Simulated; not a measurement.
Excited configurations of neutral thorium: one electron is placed in a higher orbital outside [Rn] 6d1 7s2. The ground configuration is [Rn] 6d2 7s2. Method: Dirac Kohn-Sham, LDA (Slater exchange, Perdew-Wang correlation), spin-unpolarised, spherical densities, finite nucleus; open shells are shared between the two j in proportion to 2j + 1; Fermi nuclear charge, rms radius 5.7848 fm; computed with a radial shooting solver on a logarithmic mesh with Libxc functionals. Excitation = E - E(ground); binding = E(ion) - E, where the ion is the core of charge +1; n* = 1/sqrt(2 binding) in atomic units, and the quantum defect is n - n*. Eigenvalue and <r> are those of j = l + 1/2.

outer orbital  excitation (eV)  binding (eV)  quantum defect  eigenvalue (eV)  <r> (bohr)
5f                       0.301         6.040           3.499           -1.092       1.849
6f                       5.394         0.947           2.209           -0.421       16.22
7p                       2.230         4.110           5.181           -1.934       5.656
7d                       4.767         1.573           4.059           -0.723       10.93
7f                       5.663         0.678           2.520           -0.373       26.97

The Delta-SCF ionisation energy is 6.340 eV (NIST Atomic Spectra Database: 6.307 eV, measured). Self-interaction in the functional shifts the binding energies and quantum defects, so they are the method's values and not measured ones. Spin polarisation and multiplet splitting are left out, so open shells lie too high by an amount that depends on their filling. Sharing an open shell by 2j + 1 raises it above the true ground level by a part of the spin-orbit splitting, which enters the differences from NIST.

Beside tabulated values, note that spin-unpolarised runs miss the spin-polarisation part of the exchange energy of open shells.

Run times: 7 timed runs behind this needed 0.24 to 0.33 s of wall time each (median 0.28 s), on one thread (processor not recorded).
